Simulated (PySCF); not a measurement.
**Working out the ionisation energy of Rn⁺**

Rn⁺ [Xe] 4f14 5d10 6s2 6p5 (2P) → Rn²⁺ [Xe] 4f14 5d10 6s2 6p4 (3P). Calculation: PySCF 2.14, in aug-cc-pVDZ-PP with ECP60MDF (5s4p3d, 32 functions); a scalar-relativistic core potential. Frozen: 5s2 5p6 5d10. Energies in hartree (1 hartree = 27.21139 eV):

```tsv
part	Rn⁺ (lower)	Rn²⁺ (upper)
UHF	-287.138590	-286.444788
CCSD correlation	-0.077843	-0.059893
(T)	-0.000857	-0.000530
```

Q: What does Hartree-Fock give?

A: (-286.444788) − (-287.138590) = 0.693802 hartree = 18.879 eV.

Q: What do CCSD and CCSD(T) give?

A: The CCSD correlation energies differ by 0.017950 hartree = 0.488 eV and the triples by 0.000327 hartree = 0.009 eV, so CCSD gives 19.367 eV and CCSD(T) 19.376 eV.

Reference: 18.99 ± 0.06 eV (theoretical estimate listed by NIST; NIST Atomic Spectra Database, ionization energies), between the lowest levels; spin-orbit coupling is absent from the calculation.

A double-zeta basis recovers only part of the correlation energy.

What remains against the reference includes basis incompleteness, the frozen core and higher excitations.
